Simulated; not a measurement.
Calculated with an electronic-structure code (gas phase, PBE0-D4/def2-TZVP geometries, no zero-point term in ΔE). CCSD(T)/CBS adds triple-zeta CCSD(T) − MP2 to the extrapolated MP2 energy (def2 sets, frozen cores). DFT in def2-TZVPP. HSE06 is defined as in plane-wave codes. For Ga outer-core shells are correlated without core-valence functions, which leaves a few kJ/mol of doubt a bond. Scalar relativity is left out up to krypton. One conformer a species, not always the lowest.

`[Cl][GaH2]` + `C#C[SiH](F)OC` → `C#[C][GaH][Cl]` + `CO[SiH2]F`  (redistribution)

Question: Is it downhill or uphill in electronic energy at CCSD(T)/CBS, and by how much? (Estimate.)

Answer: Computed: Uphill: ΔE = +0.05 eV.

Question: What do these levels give: r2SCAN-D4, r2SCAN0-D4, HSE06-D4, ωB97X-V, revPBE, r2SCANh? (An estimate is asked.)

Answer: the program gave: r2SCAN-D4 0.12, r2SCAN0-D4 0.10, HSE06-D4 0.10, ωB97X-V 0.08, revPBE 0.08, r2SCANh 0.10 eV.

Largest T1 diagnostic among the species: 0.013.

Leaving LDA and LC-ωPBE aside and taking each functional with its dispersion term where it has one, the values, not all of them listed here, spread over 0.15 eV, from PBE-QIDH to B97M-V. LDA lies +0.05 eV from PBE without D4. At CCSD(T), def2-SVP lies −0.03 eV from the extrapolated value and def2-TZVPP −0.03 eV.

Wall times of runs on species here (4 to 11 atoms): LC-wPBE/def2-TZVPP single point (3 runs), 0.6 to 3 s each on 4 threads; PBE0-D4/def2-TZVP vibrational analysis (4 runs), 6 s to 3.2 min each on 2 to 4 threads. They ran on Arm Neoverse V1 or Arm Neoverse V2 (where recorded). Some hosts were shared with other jobs. The program was a development build.
